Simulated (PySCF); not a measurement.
Isomers of C6H4ClF, mass 129.999 u with the commonest isotopes. Computed with PBE0/pcSseg-1 in PySCF (dipole) on a GFN2-xTB geometry, gas phase. One conformer each, none proved a minimum here; rigid rotors.

Question: Order these by rotational constant B, smallest first.
A. `Fc1ccccc1Cl`
B. `Fc1cccc(Cl)c1`
C. `Fc1ccc(Cl)cc1`
D. `F[C@@]12C=C[C@@H]1C(Cl)=C2`
E. `CC#CC#C[C@@H](F)Cl`

Answer: E (534.3 MHz), C (962.7 MHz), B (1182 MHz), D (1215 MHz), A (1558 MHz).

Question: Order these by out-of-plane moment Σ m c² = (Ia + Ib − Ic)/2, largest first.
A. `Fc1ccccc1Cl`
B. `CC#CC#C[C@@H](F)Cl`
C. `F[C@@]12C=C[C@@H]1C(Cl)=C2`

Answer: C (30.82 u·Å²), B (10.89 u·Å²), A (0.00 u·Å²).

Question: Order these by radius of gyration √(Σ m r²/M), largest first.
A. `Fc1cccc(Cl)c1`
B. `Fc1ccccc1Cl`
C. `Fc1ccc(Cl)cc1`
D. `F[C@@]12C=C[C@@H]1C(Cl)=C2`
E. `CC#CC#C[C@@H](F)Cl`

Answer: E (2.820 Å), C (2.172 Å), A (2.101 Å), D (1.993 Å), B (1.956 Å).

| SMILES | point group | Ia (u·Å²) | Ib (u·Å²) | Ic (u·Å²) | κ | μa (D) | μb (D) | μc (D) |
| --- | --- | --- | --- | --- | --- | --- | --- | --- |
| Fc1ccccc1Cl | Cs | 173.10 | 324.33 | 497.42 | -0.43 | 2.40 | 1.05 | 0.00 |
| Fc1cccc(Cl)c1 | Cs | 146.15 | 427.63 | 573.78 | -0.77 | 0.42 | 1.53 | 0.00 |
| CC#CC#C[C@@H](F)Cl | C1 | 98.62 | 945.79 | 1022.64 | -0.98 | 3.70 | 0.08 | 1.19 |
| Fc1ccc(Cl)cc1 | C2v | 88.49 | 524.94 | 613.43 | -0.94 | 0.18 | 0.00 | 0.00 |
| F[C@@]12C=C[C@@H]1C(Cl)=C2 | C1 | 131.27 | 415.90 | 485.54 | -0.88 | 0.01 | 1.22 | 0.65 |

Run times: 5 timed runs behind this (PBE0/pcSseg-1 NMR shielding; inputs of 12 atoms) needed 13 to 32 s of wall time each (median 21 s), on one thread (processor not recorded).
